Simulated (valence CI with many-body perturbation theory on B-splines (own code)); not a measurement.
U¹⁰⁺: magnetic and hyperfine properties of the levels

Computed by valence CI with perturbative core correlation (CI+MBPT): four valence electrons over a frozen Dirac-Fock core [Xe] 4f14 5d10, radial functions for each j: 8 s, 8 p, 9 d, 9 f, 6 g, 3 h, 2 i, with the one-electron correlation potential Σ1 (screened to all orders), the two-electron term Σ2, the three-electron term Σ3, Breit, model QED; selected single and double excitations, second order for the rest, scaled by the run's own slope (own B-spline code, finite nucleus).

No measured levels were compared; by estimate levels hold to about 250 cm⁻¹ or 0.2 % of their energy and the worst to 1 %, as in measured heavy ions of charge 2 to 7; those with d or f electrons hold less well. Core correlation moves these levels by up to 20000 cm⁻¹, and in measured spectra 5 to 20 % of such shifts remained as error; rates that hang on mixing are uncertain with them.

A/g_I is the dipole constant over the nuclear g factor μ/I (μ in nuclear magnetons, uniformly magnetised nucleus), B/Q the quadrupole constant per barn. Both hold the static response of the core; the bare values leave it out. Large factors of s and p1/2 electrons are usually good to 5 to 10 %; those of open d and f shells near neutrality can be off by tens of per cent, and small factors of p3/2, d and f electrons come from cancelling terms and can be off by a factor of two or in sign, in half-filled shells by more. B is blank for J = 1/2, where it vanishes, and for nearly pure S terms. Energies count from the lowest level. Levels with J = 0 are left out.

Levels are named by their leading jj configuration (3d3/2^4 stands for four electrons in 3d with j = 3/2), which in mixed levels can hold well under half, so a name can repeat and another be missing. Letters in brackets count levels of one name in rising energy.

| Level | E (eV) | g | A/g_I (MHz) | A/g_I bare | B/Q (MHz/b) | B/Q bare |
| --- | --- | --- | --- | --- | --- | --- |
| (6s^2 6p1/2 6p3/2) J=1 | 12.316 | 1.500 | -14900 | -14600 | 6500 | 5800 |
| (6s^2 6p1/2 6p3/2) J=2 | 13.130 | 1.180 | 23500 | 21600 | 10100 | 9000 |
| (5f5/2 6s^2 6p1/2) J=3 | 17.700 | 0.830 | 14200 | 13500 | 828 | 359 |
| (5f5/2 6s^2 6p1/2) J=2 | 18.918 | 0.874 | -11200 | -10300 | -894 | -1100 |
| (5f7/2 6s^2 6p1/2) J=3 | 19.275 | 1.183 | -9440 | -8470 | 16.3 | -518 |
| (5f7/2 6s^2 6p1/2) J=4 | 19.603 | 1.094 | 10500 | 10100 | -745 | -1260 |
| (6s^2 6p3/2^2) J=2 | 26.404 | 1.295 | 5060 | 4290 | 2700 | 2420 |
| (5f5/2 6s^2 6p3/2) J=3 | 30.872 | 0.966 | 1840 | 1710 | -1290 | -1350 |
| (5f5/2 6s^2 6p3/2) J=4 | 31.613 | 1.140 | 1820 | 1850 | 6800 | 5750 |
| (5f5/2 6s^2 6p3/2) J=2 | 31.824 | 0.947 | 825 | 923 | -6690 | -6010 |
| (5f5/2 6s^2 6p3/2) J=1 | 32.416 | 0.498 | -2610 | -1680 | 1750 | 1450 |
| (5f7/2 6s^2 6p3/2) J=5 | 32.447 | 1.200 | 1830 | 1780 | 14800 | 12600 |
| (5f7/2 6s^2 6p3/2) J=3 | 32.463 | 1.184 | 466 | 734 | -7460 | -6930 |
| (5f7/2 6s^2 6p3/2) J=4 | 33.051 | 1.063 | 1790 | 1690 | 5990 | 4960 |
| (6s 6p1/2^2 6p3/2) J=2 | 33.162 | 1.618 | 72000 | 66500 | 9970 | 8840 |
| (5f7/2 6s^2 6p3/2) J=2 | 34.245 | 1.034 | -1390 | -684 | 5010 | 4190 |
| (6s 6p1/2^2 6p3/2) J=1 | 36.224 | 1.013 | -58900 | -55400 | 9850 | 8860 |
| (5f5/2^2 6s^2) J=4 | 37.206 | 0.815 | 644 | 719 | 1720 | 1170 |
| (5f5/2^2 6s^2) J=2 | 38.026 | 0.696 | 692 | 475 | -610 | -417 |
| (5f5/2 5f7/2 6s^2) J=5 | 38.059 | 1.033 | 544 | 784 | 1870 | 1180 |
| (5f5/2 6s 6p1/2^2) J=2 | 38.224 | 0.602 | -40700 | -37700 | -685 | -946 |
| (5f5/2 5f7/2 6s^2) J=3 | 38.670 | 1.083 | 525 | 786 | -525 | -409 |
| (5f5/2 6s 6p1/2^2) J=3 | 38.690 | 1.105 | 32700 | 30700 | -696 | -1020 |
| (5f5/2 5f7/2 6s^2) J=4 | 38.770 | 1.127 | 529 | 935 | 227 | 90.6 |
| (5f7/2^2 6s^2) J=6 | 38.848 | 1.160 | 485 | 852 | 2250 | 1340 |
| (5f7/2^2 6s^2) J=4 | 39.861 | 1.106 | 570 | 769 | 194 | 152 |
| (5f7/2 6s 6p1/2^2) J=4 | 39.924 | 1.292 | 32500 | 30500 | -1930 | -2350 |
| (5f5/2 5f7/2 6s^2) J=2 | 40.240 | 1.171 | 466 | 878 | -788 | -562 |
| (5f5/2 5f7/2 6s^2) J=1 | 40.670 | 1.500 | 417 | 772 | 624 | 392 |
| (5f5/2 5f7/2 6s^2) J=6 | 40.710 | 1.005 | 572 | 709 | 3980 | 2570 |
| (5f7/2 6s 6p1/2^2) J=3 | 41.259 | 0.989 | -19900 | -18200 | -2270 | -2550 |
| (5f7/2^2 6s^2) J=2 | 41.440 | 1.298 | 422 | 988 | -1200 | -728 |
| (6s^2 6p1/2 6d3/2) J=2 | 43.345 | 0.777 | 19300 | 18000 | 1090 | 547 |
| (6s 6p1/2 6p3/2^2) J=2 [a] | 44.038 | 1.508 | 39800 | 36700 | 4520 | 3990 |
| (6s 6p1/2 6p3/2^2) J=3 | 45.578 | 1.250 | 41900 | 38900 | -2400 | -2410 |
| (6s^2 6p1/2 6d3/2) J=1 | 45.928 | 0.875 | -23000 | -21800 | -70.6 | -238 |

A run of the calculation behind this took 7.8 min of wall time on one thread of Intel Xeon at 2.3 GHz. The host was shared with other jobs.
